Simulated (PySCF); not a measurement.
# Finite-field polarisability of Sb⁺ (antimony, charge +1)

[Kr] 4d10 5s2 5p2, high-spin 3P determinant. All numbers are calculated (PySCF 2.14, a scalar-relativistic core potential, in def2-QZVPPD with the def2 core potential (28 electrons) (8s6p5d4f1g, 88 functions)). Frozen: 4s2 4p6 4d10. Energy changes in a uniform field (μhartree):

| axis | F (au) | HF | MP2 | CCSD | CCSD(T) |
| --- | --- | --- | --- | --- | --- |
| x | 0.0029 | -102.574 | -101.236 | -101.107 | -101.117 |
| x | 0.0058 | -410.335 | -404.988 | -404.467 | -404.505 |
| y | 0.0027 | -96.584 | -95.540 | -95.545 | -95.576 |
| y | 0.0054 | -386.479 | -382.300 | -382.316 | -382.440 |

By symmetry the remaining axis equals y.

Problem. Derive α along x at CCSD(T) from the two fields.

Solution. With ΔE = −αF²/2 − γF⁴/24, α = −(16 ΔE(F) − ΔE(2F))/(6F²) = 24.05 bohr³.

Problem. And the mean polarisability at each level?

Solution. The components xx, yy, zz at CCSD(T) are 24.05, 26.22, 26.22, the third axis being equal by symmetry to one of the two computed. Means: HF 25.79, MP2 25.50, CCSD 25.49, CCSD(T) 25.49 bohr³.
